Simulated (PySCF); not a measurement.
**Nd(III) with different ligands**

Computed with PySCF 2.14.0, PBE0, def2-SVP on the ligands, density fitting, scalar-relativistic core potentials, no spin-orbit coupling, vacuum. The metal has lcecp-1-SVP with ECP49. Each complex is relaxed within the symmetry of a template of the same shape. Distances are means of the shortest metal–ligand contacts, charges and spins Mulliken's; removal energies are rigid, with the ligand's formal charge and no counterpoise, so too large; for an anion taken off a cation in vacuum most of it is the attraction of opposite charges, and multiply charged cations can part far more cheaply with an electron moved from ligand to metal. lcecp potentials hold a fixed number of 4f electrons in the core, out of states, spins and gaps.

```csv
complex,point group,M–first ligand (Å),charge on M (e),removal of one first-named ligand (eV),"strongest infrared band, degenerate modes summed (cm⁻¹)",unstable modes (below −25 cm⁻¹)
[Nd(CN)4]−,Td,2.479,1.32,4.65,321,0
[NdCl4]−,Td,2.598,0.76,4.88,304,0
[Nd(OH)4]−,"D2d, nearly Td",2.175,0.82,5.43,229,0
```

Question: A further member has point group Td, M–first ligand (Å) 2.971, charge on M (e) 0.88, removal of one first-named ligand (eV) 3.48, strongest infrared band, degenerate modes summed (cm⁻¹) 168, unstable modes (below −25 cm⁻¹) 0. Which complex is it?

Answer: [NdI4]−. This is one of several that fit.

One start shape was tried for each, so a minimum needn't be the lowest isomer.

Timing: 16 timed runs behind this (inputs of 5 to 9 atoms) took 1.2 s to 1.9 min of wall time each (median 23 s), on 2 to 4 threads of various Arm Neoverse and Intel Xeon processors. The hosts were shared with other jobs.
